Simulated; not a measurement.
H3NSSi, SMILES `N[Si]S` (charge 0, multiplicity 1).

Cartesian coordinates (Å):
SMILES: N[Si]S
```xyz
6

N     -1.1960     0.0351     0.0516
Si     0.1715    -0.9873     0.0019
S      1.6685     0.5685    -0.0764
H     -1.2143     1.0440     0.0422
H     -2.1212    -0.3620     0.0953
H      2.6915    -0.2984    -0.1146
```
Charge 0, multiplicity 1.

Problem. Give the natural occupations of the active orbitals, the CASSCF energy and the corrected energy for the program with frozen-core SC-NEVPT2@CASSCF(2e,2o)/cc-pVTZ // PBE0-D3(BJ)/def2-TZVP.

Solution. 
| Quantity | Value |
|---|---|
| natural occupations | 1.93, 0.07 |
| CASSCF energy | -742.7691 Ha |
| corrected energy | -743.2418 Ha |
